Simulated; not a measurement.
Reaction (formal exchange of groups at the Si–C bond): `C=C(S)[SiH2]Cl` + `[SnH3][I]` → `Cl[SiH2][SnH3]` + `C=C(S)I`

Computed with an electronic-structure code on PBE0-D4/def2-TZVP structures; ΔE is electronic, products minus reactants. CBS: MP2 limit from def2 TZ/QZ plus the TZ coupled-cluster correction, frozen cores. DFT in def2-TZVPP. Elements past krypton have def2 core potentials. For I, Sn outer-core shells are correlated without core-valence functions, which leaves a few kJ/mol of doubt a bond. One conformer a species, not always the lowest.

```
        level  ΔE (kcal/mol)
    r2SCAN-D4           34.4
      ωB97M-V           35.5
       B2PLYP           34.5
       r2SCAN           34.3
HF/def2-TZVPP           41.9
HF/def2-QZVPP           42.0
 HF/CBS(def2)           42.1
MP2/CBS(def2)           35.3
```

(1) What does CCSD(T)/CBS give? (Best estimate.)

Largest T1 diagnostic among the species: 0.012.

## Answers

(1) The program gave: +34.6 kcal/mol. The listed levels differ from it by -0.2, 0.9, -0.1, -0.3, 7.3, 7.4, 7.5, 0.7 kcal/mol.

From PBE to PBE0 (25 % exact exchange), in def2-TZVPP and without D4, ΔE moves by +2.7 kcal/mol. In def2-TZVPP, CCSD(T) changes the Hartree–Fock value by −8.6 kcal/mol (the triples alone add −1.0 kcal/mol) and MP2 changes it by −8.0 kcal/mol.

CCSD(T)/CBS has its own doubt, a few kJ/mol and more with outer-core shells, so smaller differences from it don't rank the levels.

Wall times of runs on species here (5 to 10 atoms): PBE0-D4/def2-TZVPP single point (4 runs), 1.1 to 3.8 s each; B97M-V/def2-TZVPP single point (3 runs), 3.3 to 14 s each; PBE0-D4/def2-TZVP relaxation (4 runs), 6 to 29 s each; CCSD(T)/def2-TZVPP single point (4 runs), 21 s to 2.5 min each. They ran on 2 to 4 threads of Arm Neoverse V1 or Arm Neoverse V2. The hosts were shared with other jobs. The program was a development build.
